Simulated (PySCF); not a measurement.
Ligands exchanged one at a time, In F-H. Isolated molecules, 0 K electronic values unless said otherwise. Strings in code marks are SMILES.

The LUMO from two functionals at the same geometries (CAM-B3LYP-D3(BJ)/def2-TZVP), both in PySCF: PBE-D3(BJ)/def2-TZVP and TPSSh-D3(BJ)/def2-TZVP. 

```json
[
 {"species": "0 of 3 F replaced by H (`[F][In]([F])[F]`)", "PBE-D3(BJ)/def2-TZVP (eV)": "-4.35"},
 {"species": "1 of 3 F replaced by H (`[F][InH][F]`)", "PBE-D3(BJ)/def2-TZVP (eV)": "-2.77"},
 {"species": "2 of 3 F replaced by H (`[InH2][F]`)", "PBE-D3(BJ)/def2-TZVP (eV)": "-2.54"},
 {"species": "3 of 3 F replaced by H (`[InH3]`)", "PBE-D3(BJ)/def2-TZVP (eV)": "-2.64"}
]
```

Q: What does TPSSh-D3(BJ)/def2-TZVP give for each?

A: 
- 0 of 3 F replaced by H (`[F][In]([F])[F]`): -3.78
- 1 of 3 F replaced by H (`[F][InH][F]`): -2.24
- 2 of 3 F replaced by H (`[InH2][F]`): -2.08
- 3 of 3 F replaced by H (`[InH3]`): -2.17
Over these rows, drawn at random from the members with no instability flagged (it was tested for open shells, ions and some series alone), PBE minus TPSSh-D3(BJ): mean -0.51 eV, from -0.57 eV to -0.46 eV.
